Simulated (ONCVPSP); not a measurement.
**Pu (Z = 94): one change to an ONCV potential, before and after**

| Item | Value |
| --- | --- |
| Element | Pu (Z = 94) |
| Generator | ONCVPSP 4.0.1 |
| Type | optimised norm-conserving Vanderbilt (ONCV) |
| Functional | LDA (Perdew-Zunger) |
| Relativity | scalar-relativistic |
| Frozen core | [Xe] 4f14 |
| Valence charge | 26 |
| Reference configuration | 5d10 5f6 6s2 6p6 7s2 |
| Partial waves | 6s+7s: rc 2.05 bohr, ncon 3, nbas 6, qcut 6.1 1/bohr, 2 projectors; 6p: rc 1.90 bohr, ncon 4, nbas 8, qcut 4.1 1/bohr, 3 projectors, debl 1.4 Ha; 5d: rc 1.15 bohr, ncon 4, nbas 9, qcut 13.9 1/bohr, 2 projectors, debl 2.8 Ha; 5f: rc 1.95 bohr, ncon 4, nbas 8, qcut 9.5 1/bohr, 1 projector |
| Local potential | polynomial inside 0.90 bohr (lpopt 5, dvloc0 0 Ha) |
| Core correction | none |

In the d channel the program set the typed energies aside and used -3.896, 0.250 Ha.

Change: d: qcut 18.9.

Cutoffs: the cutoffs (Ha) at which the residual kinetic energy of the hardest occupied pseudo-wave falls to 1 and 0.1 mHa per electron; they do not see the model core or the augmentation charge, which bear on the density cutoff. Errors are all-electron minus pseudo energies relative to the spin-unpolarised reference configuration.

Question: Predict the effect on cutoff, ghosts and configuration errors.

Answer: The potential gets harder (46 Ha and 56 Ha → 110 Ha and 128 Ha); both files keep a bound ghost (p, s); the errors of the 3 common tests hardly move. The waves are optimised to have the least kinetic energy above qcut, so the cutoff follows it (qcut²/2 in Ha).

| quantity | base | changed |
| --- | --- | --- |
| cutoff, loose | 46 Ha | 110 Ha |
| cutoff, tight | 56 Ha | 128 Ha |
| loose cutoff by channel | s 13 Ha, p 34 Ha, d 46 Ha, f 34 Ha | s 13 Ha, p 34 Ha, d 110 Ha, f 34 Ha |
| bound ghosts | s, p | s, p |
| GHOST(+) flags under 300 eV | s at 115.7 eV | s at 115.7 eV |
| tests with a reliable result | 3 of 4 | 3 of 4 |
| error for 5d10 5f6 6s2 6p6 7s1, meV [ΔE 6.58 eV] | -4.2 | -4.2 |
| error for 5d10 5f6 6s2 6p6 7s0, meV [ΔE 18.56 eV] | -11 | -11 |
| error for 5d10 5f6 6s2 6p6 7s0 7p2, meV [ΔE 6.53 eV] | -4.0 | -4.0 |
| s: phases at 2.09 bohr within 0.05 rad from the reference energy up to (Ha; the scan ends near 5) | 4.0 | 4.0 |
| p: phases at 1.93 bohr within 0.05 rad from the reference energy up to (Ha; the scan ends near 5) | to the end of the scan | to the end of the scan |
| d: phases at 1.17 bohr within 0.05 rad from the reference energy up to (Ha; the scan ends near 5) | to the end of the scan | to the end of the scan |
| f: phases at 1.98 bohr within 0.05 rad from the reference energy up to (Ha; the scan ends near 5) | 1.3 | 1.3 |

 A true bound ghost makes a file unfit for plane-wave use even where its test errors are small: the radial tests pick states by their node count and pass the ghost by.

The phases are scanned on a grid, which can step over a narrow ghost, so a range of agreement may be shorter than given.

Of two timed runs behind this, the shorter took 7.5 s of wall time and the longer 7.6 s, on one thread (processor not recorded).
